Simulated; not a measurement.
Basis sets compared for Cu(en)(ox) (C₄H₈CuN₂O₄). The state is a doublet with charge 0. Geometry r2SCAN-D4/def2-SVP. The program on 2 threads of AMD EPYC 7R13 on a shared host and a share (18 GiB) of an NVIDIA H100 80GB HBM3; times are rough, and most runs start from earlier orbitals.

```xyz
19

Cu   -0.442   -0.109   -0.467
N     0.061    1.404    0.849
C     0.952    0.847    1.875
C     1.902   -0.152    1.216
N     1.113   -1.121    0.444
H     0.504    2.158    0.318
H    -0.805    1.791    1.226
H     1.525    1.616    2.421
H     0.325    0.323    2.616
H     2.564    0.380    0.511
H     2.550   -0.623    1.977
H     0.722   -1.860    1.033
H     1.645   -1.591   -0.289
O    -0.802   -1.505   -1.686
C    -1.816   -1.217   -2.471
O    -2.235   -1.947   -3.343
C    -2.463    0.178   -2.188
O    -3.415    0.577   -2.823
O    -1.884    0.851   -1.219
```

Single mean-field runs in def2-TZVP are fitted with def2-universal-jkfit.

Binding counts from free atoms (Cu doublet, N quartet, C triplet, H doublet, O triplet) in the same basis, without a counterpoise term.

```
           level  functions  energy (Eh)  HOMO (eV)  LUMO (eV)  binding per atom (eV)  wall time
 PBE-D4/def2-SVP        211   -2206.7343      -4.11      -3.29                   4.55      4.2 s
PBE0-D4/def2-SVP        211   -2206.7360      -5.65      -2.35                   4.36        6 s
```

Q: Estimate the rows for PBE-D4/def2-TZVP (with forces), PBE0-D4/def2-TZVP.

A: 
```csv
level,functions,energy (Eh),HOMO (eV),LUMO (eV),binding per atom (eV),wall time
PBE-D4/def2-TZVP (with forces),403,-2207.6298,-4.44,-3.59,4.44,3.3 s
PBE0-D4/def2-TZVP,403,-2207.6195,-5.94,-2.42,4.27,3 s
```
